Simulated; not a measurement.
`OC(Cl)C[SiH3]` + H₂ → `OCC[SiH3]` + HCl  (hydrogenolysis of a C–Cl bond)

Computed with an electronic-structure code on PBE0-D4/def2-TZVP structures; ΔE is electronic, products minus reactants. CCSD(T)/CBS adds triple-zeta CCSD(T) − MP2 to the extrapolated MP2 energy (def2 sets, frozen cores). This one scheme is used for every species. Each species was taken in one conformer, which may not be the lowest.

```
        species  CCSD(T)/CBS(def2) energy (Eh)
`OC(Cl)C[SiH3]`                     -904.34500
             H₂                       -1.17544
    `OCC[SiH3]`                     -445.15949
            HCl                     -460.38127
```

Task: Work out ΔE.

Result: ΔE = (-445.15949) + (-460.38127) − (-904.34500) − (-1.17544) = -0.02032 Eh = -53.4 kJ/mol.

Largest T1 diagnostic among the species: 0.011.

From PBE to PBE0 (25 % exact exchange), in def2-TZVPP and without D4, ΔE moves by −7.6 kJ/mol. At CCSD(T), def2-SVP lies −3.9 kJ/mol from the extrapolated value and def2-TZVPP −3.2 kJ/mol. The D4 term adds +11.0 kJ/mol with B3LYP and +5.8 kJ/mol with PBE0; it sums over pairs of atoms, weighted by their polarisabilities, and B3LYP, whose exchange is more repulsive, gets the larger term.

B3LYP here is the variant with VWN-RPA as its local correlation; programs differ in this.

Wall-clock times of runs on species here (2 to 12 atoms): PBE0-D4/def2-TZVPP single point (4 runs), 0.05 to 4.1 s each; PBE0-D4/def2-TZVP vibrational analysis (4 runs), 0.15 s to 3.5 min each. They ran on 2 to 4 threads of Arm Neoverse V1 or Arm Neoverse V2 (where recorded). Some hosts were shared with other jobs. The program was a development build.
